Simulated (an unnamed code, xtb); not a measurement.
System: NO, net charge 0, quartet state. SMILES: [N][O]

Atoms: N1, O2. Bonds: N1-O2.

Optimised bond lengths (Å) and angles (degrees) at several levels: GFN2-xTB with xtb; SVWN5/def2-TZVP with the unnamed code; r2SCAN/def2-TZVP with the unnamed code; B3LYP-D3(BJ)/def2-TZVP with the unnamed code; PBE0/def2-TZVP with the unnamed code.

```
coordinate  GFN2-xTB  SVWN5/def2-TZVP  r2SCAN/def2-TZVP  B3LYP-D3(BJ)/def2-TZVP  PBE0/def2-TZVP
----------  --------  ---------------  ----------------  ----------------------  --------------
N1-O2          1.223            1.410             1.421                   1.420           1.403
```
